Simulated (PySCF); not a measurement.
# AtN at PBE

Computed with PBE; At aug-cc-pVDZ-PP with ECP60, N aug-cc-pVDZ; scalar-relativistic core potentials (PySCF 2.14).

- state: ³Σ⁻ (triplet), unpaired electrons π ↑↑
- bond length: 2.104 Å
- harmonic wavenumber: 575 cm⁻¹
- force constant: 2.56 mdyn/Å
- rotational constant Be: 0.2900 cm⁻¹
- anharmonicity ωexe: 3.00 cm⁻¹
- vibration–rotation constant αe: 0.00201 cm⁻¹
- well depth De to At + N: 2.31 eV
- dissociation energy D0: 2.28 eV
- bond order (Mayer): 1.38
- dipole moment (positive dipole means At(−)N(+)): -2.09 D

Spin–orbit coupling is left out, which matters for elements this heavy, above all for dissociation energies. The state is the lowest determinant that a PBE0 search found; another state may lie lower at other levels.
